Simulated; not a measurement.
C2H8Se2Si, SMILES `C[Se][SiH2][Se]C`, one more setting.

```yaml
crystal:
  periodic: [false, false, false]
  atoms:
    - {symbol: C, position_ang: [-2.232828, 0.124882, 0.713785]}
    - {symbol: Se, position_ang: [-1.478766, -0.965033, -0.725538]}
    - {symbol: Si, position_ang: [0.500060, -1.426781, 0.280497]}
    - {symbol: Se, position_ang: [1.663709, 0.440118, 0.829735]}
    - {symbol: C, position_ang: [1.771705, 1.196025, -0.971686]}
    - {symbol: H, position_ang: [-3.126770, 0.596879, 0.310539]}
    - {symbol: H, position_ang: [-2.496706, -0.505011, 1.560630]}
    - {symbol: H, position_ang: [-1.512217, 0.884919, 1.011071]}
    - {symbol: H, position_ang: [1.223195, -2.274240, -0.702161]}
    - {symbol: H, position_ang: [0.324367, -2.143145, 1.569947]}
    - {symbol: H, position_ang: [2.144853, 2.212342, -0.860409]}
    - {symbol: H, position_ang: [2.459747, 0.613670, -1.580786]}
    - {symbol: H, position_ang: [0.780049, 1.210473, -1.420822]}
basis:
  gaussian: {orbitals: def2-SVP}
total_charge: 1
magnetization: {spin_polarized: true, initial_magnetization: 1}
hamiltonian: {xc: {name: PBEsol}, dispersion: d3bjatm}
accuracy: high
scf: {lower_state_search: off}
```

```sh
$ dft run in.yaml --threads 4 --pin off --events-out ev --progress --plain --max-ram 11315MiB
```

Shortened log:

```
Functional definition: PBEsol
3296 factors; integrals over basis functions are off by at most 3.8e-8 eV
mean field evaluation 1: about -140598.6004 eV, gradient 5.8e1 eV
mean field evaluation 2: about -140560.2511 eV, gradient 9.0e1 eV
mean field evaluation 4: about -140612.5882 eV, gradient 1.8e1 eV
mean field evaluation 8: about -140615.4188 eV, gradient 3.8e0 eV
mean field evaluation 16: about -140615.5655 eV, gradient 1.7e-2 eV
mean field -140615.56547656 eV, -5167.5267186099 hartree, gradient 1.4e-8 eV, S^2 0.751980; 0 other end points of the search recorded, 0 dependent functions left out
reference -140615.56548041 eV, -5167.5267187515 hartree; 51, 50 occupied and 99, 100 virtual orbitals, 3296 factors
Total energy: -140615.74680264 eV, -5167.5333822206 hartree
Checks for a lower state left out: stability, starts, cluster_reference, orbital_swaps, neighbouring_geometries, increment
```

It took 8 s on 4 threads of an Intel Xeon Platinum 8175M on a shared host, with 0.73 GiB of host memory at the peak.
